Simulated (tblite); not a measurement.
Species: C5H10BFS2.
Atom-mapped SMILES: `[CH3:1][CH2:2][B:3]1[S:4][CH2:5][C@@H:6]([CH2:7][F:8])[S:9]1` (hydrogens: H10, H11, H12 on C1; H13, H14 on C2; H15, H16 on C5; H17 on C6; H18, H19 on C7)

Geometry (GFN2-xTB, Å), atoms numbered from 1 in this order:
```xyz
19
C5H10BFS2 angstrom
C     -3.1422    0.6384   -0.0525
C     -2.4480   -0.6935    0.2801
B     -0.8773   -0.5848    0.1173
S     -0.0165   -1.1226   -1.3536
C      1.5928   -0.3531   -0.9297
C      1.7743   -0.3125    0.5749
C      2.8384    0.6884    1.0001
F      4.0598    0.3122    0.5022
S      0.1750    0.1442    1.3763
H     -2.9375    0.9266   -1.0811
H     -2.7848    1.4269    0.6060
H     -4.2183    0.5447    0.0710
H     -2.8579   -1.4638   -0.3769
H     -2.7189   -0.9668    1.3027
H      2.3798   -0.9351   -1.4065
H      1.5839    0.6549   -1.3499
H      2.0351   -1.3058    0.9543
H      2.6233    1.6882    0.6096
H      2.9291    0.7227    2.0895
```

Calculated harmonic vibrations of the isolated species, GFN2-xTB (tblite), most abundant isotopes, no scaling. The method is semi-empirical: single wavenumbers can be off by several per cent or more. One conformer, not necessarily the lowest. The optimisation stopped once no atom felt more than 0.01 eV/Å.

Lowest wavenumbers of the output (negative numbers stand for imaginary wavenumbers):
```
mode    cm-1
  1     -21.4
  2      47.2
  3      91.4
  4     112.6
  5     158.2
  6     172.4
  7     196.4
  8     264.4
  9     310.0
 10     368.8
 11     396.1
 12     438.8
 13     457.9
 14     541.0
 15     695.8
```

**Question.** Is this structure a minimum?

**Answer.** Not by this Hessian. 1 mode is imaginary beyond 20i (21i cm⁻¹), so at this level the point lies at or near a first-order saddle. The curvature is small, so loose convergence or finite differences may be the whole cause.

**Question.** Which atoms move in the imaginary mode?

**Answer.** 21i: C1 (methyl carbon) 36 %, S9 (sulfur bonded to B and C) 11 %. These are shares of the mass-weighted motion.

**Question.** What is the remedy?

**Answer.** Step along that mode in both directions, optimise again with tighter thresholds and repeat the frequencies. The zero-point energy of this point (92.0 kcal/mol) counts the 50 real modes alone, and thermal corrections from it aren't those of a minimum.

Time: 0.73 s of wall time. Hardware: Arm Neoverse V2, one thread, on a shared host. This covers the Hessian and the dipole derivatives.
